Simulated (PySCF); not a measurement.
## Computed properties of norbornadiene (C7H8), SMILES C12CC(C=C2)C=C1

norbornadiene (C7H8), SMILES C1=CC2C=CC1C2. Geometry: ωB97X-D3(BJ)/def2-SVP. The values are those of a single conformer. All values are computed for the isolated molecule unless a solvent is named; none is compared with measurement here.

**Structure.** The optimised structure has C2v symmetry. All 39 harmonic modes at ωB97X-D3(BJ)/def2-SVP (PySCF) are real, so it is a minimum. With heavy atoms numbered as in [CH:1]1=[CH:2][CH:3]2[CH:4]=[CH:5][CH:6]1[CH2:7]2, the shortest bond between them is C1–C2 at 1.337 Å and the longest C6–C7 at 1.553 Å.

**Vibrations.** The strongest infrared lines (harmonic, unscaled, degenerate partners summed) lie at 769 cm⁻¹ (53 km/mol, H 54 %, C 46 %), 3158 cm⁻¹ (45 km/mol, H 92 %, C 8 %), 3095 cm⁻¹ (34 km/mol, H 95 %). The softest mode is at 434 cm⁻¹ and the zero-point energy is 81.8 kcal/mol.

**Electronic structure.** M06-2X/def2-TZVP (PySCF) places the frontier levels at -7.67 and 0.53 eV, a gap of 8.20 eV, and gives a dipole moment of 0.07 D.

**Excitations.** TDA-M06-2X/def2-SVPD (PySCF) has S1 at 5.42 eV (229 nm, f = 0.000, dark); the most intense of the 6 singlets computed lies at 7.08 eV (f = 0.04). T1 (TDA) is at 3.87 eV, 1.55 eV under S1. No vertical singlet excitation falls in the visible range (under 3.1 eV).

**NMR.** GIAO shifts at HF/pcSseg-1 (PySCF) (non-relativistic, atoms alike by connectivity averaged): ¹³C from 47.6 to 159.6 ppm against TMS; ¹H from 2.0 to 7.6 ppm against TMS.
